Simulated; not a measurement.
The gradient vanishes at this geometry of [ZrH5]−.

```xyz
6

Zr    -0.1964     0.0000     0.0000
H      1.6697     0.0000     0.0000
H      0.4843     1.5298     0.9440
H     -1.2210     0.8621    -1.3974
H     -1.2210    -0.8621     1.3974
H      0.4843    -1.5298    -0.9439
```
Charge -1, spin multiplicity 1.

Is this stationary point a minimum or a saddle point for PBE-D3(BJ)/def2-TZVPD with def2 ECPs, restricted as run? Give the evidence from the Hessian.

First-order saddle, 316i cm⁻¹. Harmonic wavenumbers (cm⁻¹): 316i, 402, 520, 561, 604, 616 (the lowest ones). The lowest imaginary mode moves mainly H3, H6, H2. Stepping along it and relaxing lowers the energy by 1.99 kcal/mol: the bonds are kept, in a shape that is five-coordinate with largest angles of 131° and 131° (that point against this one: H–Zr 1.91/1.95 against 1.87/1.92/1.94 Å; sorted bond angles differing by up to 21°), and the structure is then a square pyramid, essentially C4v (minimum). The finite-difference Hessian keeps the D3 coordination weights fixed.
